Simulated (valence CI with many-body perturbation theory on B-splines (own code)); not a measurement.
## Pa LXXVIII: electric-dipole lines

Level of theory: valence CI with perturbative core correlation (CI+MBPT): four valence electrons over a frozen Dirac-Fock core [Ne], a basis of 11 s, 11 p, 9 d, 7 f, 5 g, 2 h, 1 i functions for each j, with the one-electron correlation potential Σ1 (screened to all orders), the two-electron term Σ2, the three-electron term Σ3, Breit, model QED; selected single and double excitations, second order for the rest (own B-spline code, finite nucleus).

No measured spectrum was set against this ion. As an estimate, large intervals hold to a few tenths of a per cent, small ones and those within an open d or f shell to about a per cent.

Lines 151 to 200 of 275 in falling wavelength, among levels below 2866.4 eV, chosen from the strongest by gf and those to the six lowest levels. Wavelengths and rates use the calculated energies. Electric multipoles are in the length gauge, E1 and E2 with the static RPA response of the core. Weak lines are less certain than strong ones. Lines between different terms over intervals too small for the method are left out, as are lines whose strength nearly cancels. The highest levels of a list are the least certain.

Levels are named by their leading jj configuration (3d3/2^4 stands for four electrons in 3d with j = 3/2), which in mixed levels can hold well under half, so a name can repeat and another be missing. Letters in brackets count levels of one name in rising energy.

```
λ vac (Å)                           Upper                   Lower   A (s⁻¹)  log gf  Branch %
    9.889      (3s 3p1/2 3p3/2^2) J=2 [b]  (3s^2 3p1/2 3p3/2) J=1  4.96e+11   -1.44       6.8
    9.880  (3s 3p1/2 3p3/2 3d3/2) J=2 [b]  (3s 3p1/2^2 3p3/2) J=1  5.96e+11   -1.36       7.9
    9.874  (3s 3p1/2 3p3/2 3d5/2) J=2 [c]  (3s^2 3p1/2 3d5/2) J=3  6.36e+11   -1.33      14.3
    9.871  (3s 3p1/2 3p3/2 3d5/2) J=3 [d]  (3s^2 3p1/2 3d5/2) J=3  5.88e+12   -0.22      53.8
    9.864      (3s 3p1/2 3p3/2^2) J=1 [a]  (3s^2 3p1/2 3p3/2) J=1  5.70e+12   -0.60      98.7
    9.857  (3s 3p1/2 3p3/2 3d3/2) J=1 [b]  (3s^2 3p1/2 3d3/2) J=2  2.01e+12   -1.06      12.6
    9.857      (3s 3p1/2 3d3/2^2) J=2 [b]  (3s 3p1/2^2 3d3/2) J=1  6.71e+12   -0.31      96.7
    9.856  (3s 3p1/2 3p3/2 3d5/2) J=1 [c]  (3s^2 3p1/2 3d5/2) J=2  1.92e+12   -1.08      63.9
    9.851  (3s 3p1/2 3p3/2 3d5/2) J=2 [c]  (3s^2 3p1/2 3d5/2) J=2  2.34e+12   -0.77      52.9
    9.849  (3s 3p1/2 3p3/2 3d5/2) J=3 [d]  (3s^2 3p1/2 3d5/2) J=2  3.80e+12   -0.41      34.8
    9.844       (3p1/2^2 3p3/2 3d3/2) J=1  (3s 3p1/2^2 3d3/2) J=1  2.94e+12   -0.89      57.7
    9.825  (3s 3p1/2 3p3/2 3d3/2) J=3 [c]  (3s^2 3p1/2 3d3/2) J=2  1.44e+13    0.16      85.8
    9.817      (3s 3p1/2 3p3/2^2) J=1 [b]  (3s^2 3p1/2 3p3/2) J=2  1.66e+13   -0.14      78.2
    9.813           (3p1/2^2 3p3/2^2) J=2  (3s 3p1/2^2 3p3/2) J=2  1.45e+12   -0.98      23.3
    9.812  (3s 3p1/2 3p3/2 3d3/2) J=1 [c]  (3s^2 3p1/2 3d3/2) J=2  1.70e+13   -0.13      90.3
    9.801  (3s 3p1/2 3p3/2 3d3/2) J=2 [c]  (3s^2 3p1/2 3d3/2) J=2  2.37e+12   -0.77       9.6
    9.779          (3s 3p1/2 3d3/2^2) J=3  (3s 3p1/2^2 3d3/2) J=2  1.31e+13    0.12      98.8
    9.769  (3s 3p1/2 3p3/2 3d5/2) J=2 [d]  (3s^2 3p1/2 3d5/2) J=3  1.36e+13   -0.01      73.8
    9.747  (3s 3p1/2 3p3/2 3d5/2) J=2 [d]  (3s^2 3p1/2 3d5/2) J=2  3.39e+12   -0.62      18.4
    9.745  (3s 3p1/2 3p3/2 3d3/2) J=1 [b]  (3s 3p1/2^2 3p3/2) J=1  6.76e+11   -1.54       4.2
    9.729      (3s 3p1/2 3p3/2^2) J=1 [b]  (3s^2 3p1/2 3p3/2) J=1  4.54e+12   -0.71      21.4
    9.701  (3s 3p1/2 3p3/2 3d3/2) J=1 [c]  (3s 3p1/2^2 3p3/2) J=1  2.46e+11   -1.98       1.3
    9.690  (3s 3p1/2 3p3/2 3d3/2) J=2 [c]  (3s 3p1/2^2 3p3/2) J=1  9.89e+11   -1.16       4.0
    9.640  (3s 3p1/2 3p3/2 3d3/2) J=2 [b]  (3s 3p1/2^2 3p3/2) J=2  1.78e+12   -0.91      23.7
    9.639              (3s^2 3d3/2^2) J=2  (3s^2 3p1/2 3d3/2) J=1  3.22e+13    0.35      69.7
    9.560  (3s 3p1/2 3p3/2 3d3/2) J=2 [d]  (3s^2 3p1/2 3d3/2) J=2  9.03e+12   -0.21      29.2
    9.556  (3s 3p1/2 3p3/2 3d3/2) J=3 [b]  (3s 3p1/2^2 3p3/2) J=2  1.21e+13    0.06      80.2
    9.554          (3s^2 3p3/2 3d3/2) J=3  (3s^2 3p1/2 3p3/2) J=2  1.37e+13    0.12      99.9
    9.534  (3s 3p1/2 3p3/2 3d3/2) J=1 [d]  (3s^2 3p1/2 3d3/2) J=2  3.80e+11   -1.81       1.1
    9.510  (3s 3p1/2 3p3/2 3d3/2) J=1 [b]  (3s 3p1/2^2 3p3/2) J=2  1.32e+13   -0.27      82.5
    9.504          (3s^2 3d3/2 3d5/2) J=3  (3s^2 3p1/2 3d5/2) J=3  1.73e+13    0.21      63.3
    9.485      (3s 3p1/2 3d3/2^2) J=1 [a]  (3s 3p1/2^2 3d3/2) J=2  8.25e+12   -0.48      36.8
    9.484          (3s^2 3d3/2 3d5/2) J=3  (3s^2 3p1/2 3d5/2) J=2  9.11e+12   -0.07      33.4
    9.481  (3s 3p1/2 3p3/2 3d3/2) J=3 [c]  (3s 3p1/2^2 3p3/2) J=2  2.29e+12   -0.67      13.7
    9.469  (3s 3p1/2 3p3/2 3d3/2) J=1 [c]  (3s 3p1/2^2 3p3/2) J=2  1.46e+12   -1.23       7.8
    9.467          (3s^2 3p3/2 3d3/2) J=1  (3s^2 3p1/2 3p3/2) J=2  1.97e+12   -1.10       7.1
    9.459  (3s 3p1/2 3p3/2 3d3/2) J=2 [c]  (3s 3p1/2^2 3p3/2) J=2  2.04e+13    0.14      83.0
    9.456          (3s^2 3p3/2 3d3/2) J=2  (3s^2 3p1/2 3p3/2) J=2  2.54e+13    0.23      73.7
    9.454  (3s 3p1/2 3p3/2 3d3/2) J=2 [d]  (3s 3p1/2^2 3p3/2) J=1  7.87e+12   -0.28      25.5
    9.429  (3s 3p1/2 3p3/2 3d3/2) J=1 [d]  (3s 3p1/2^2 3p3/2) J=1  2.97e+13    0.08      88.3
    9.423          (3s^2 3d3/2 3d5/2) J=4  (3s^2 3p1/2 3d5/2) J=3  2.10e+13    0.40      95.8
    9.420          (3s 3p1/2 3d3/2^2) J=0  (3s 3p1/2^2 3d3/2) J=1  2.32e+13   -0.51      99.6
    9.418      (3s 3p1/2 3d3/2^2) J=1 [b]  (3s 3p1/2^2 3d3/2) J=2  5.89e+12   -0.63      27.8
    9.413          (3s^2 3d3/2 3d5/2) J=2  (3s^2 3p1/2 3d5/2) J=3  6.28e+12   -0.38      22.6
    9.413      (3s 3p1/2 3d3/2^2) J=1 [a]  (3s 3p1/2^2 3d3/2) J=1  1.41e+13   -0.25      62.8
    9.400              (3s^2 3d3/2^2) J=0  (3s^2 3p1/2 3d3/2) J=1  5.04e+13   -0.18      99.4
    9.396  (3s 3p1/2 3p3/2 3d3/2) J=0 [b]  (3s 3p1/2^2 3p3/2) J=1  1.94e+13   -0.59      74.1
    9.393      (3s 3p1/2 3d3/2^2) J=2 [c]  (3s 3p1/2^2 3d3/2) J=2  2.69e+13    0.25      83.7
    9.393          (3s^2 3d3/2 3d5/2) J=2  (3s^2 3p1/2 3d5/2) J=2  2.05e+13    0.13      73.6
    9.385          (3s^2 3p3/2 3d3/2) J=1  (3s^2 3p1/2 3p3/2) J=1  2.58e+13    0.01      92.9
```

The run behind this took 3.7 min of wall time on one thread of Arm Neoverse V1. The host was shared with other jobs.
